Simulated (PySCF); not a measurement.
Gas-phase reaction: 2 CHF3 + C2HF5 ⇌ CH3CF3 + 2 CF4

Energies from PySCF (xtb for GFN2), thermal terms from the rigid-rotor harmonic-oscillator model, ideal gas at 1 bar. † marks an energy on the PBE0/def2-TZVP geometry and frequencies; other levels use their own. CCSD(T) freezes the core. 6-31G* has spherical d functions here. All species are closed-shell singlets. B3LYP is the form with VWN-RPA correlation. CCSD(T) isn't extrapolated to the basis-set limit. The harmonic model lacks anharmonicity and excited electronic states, which grow with temperature; levels with a mode under 35 cm⁻¹ are left out. Internal rotation in C2HF5, CH3CF3 is treated as a harmonic vibration of one conformer, which makes the entropy rough.

```tsv
level	ΔE electronic, kJ	ΔH°(298 K), kJ	ΔS°(298 K), J/K	ΔG°(1000 K), kJ
B3LYP/6-31G*	-129	-135	-45	-92
CCSD(T)/def2-SVP†	-136	-141	-43	-101
GFN2-xTB	-118	-119	-45	-76
HF/def2-TZVP†	-114	-120	-43	-80
r2SCAN/def2-TZVP†	-116	-121	-43	-81
ωB97X-V/def2-TZVP†	-107	-113	-43	-72
```
ΔH° is lowest at CCSD(T)/def2-SVP† and highest at ωB97X-V/def2-TZVP†. No reference value is set beside these.
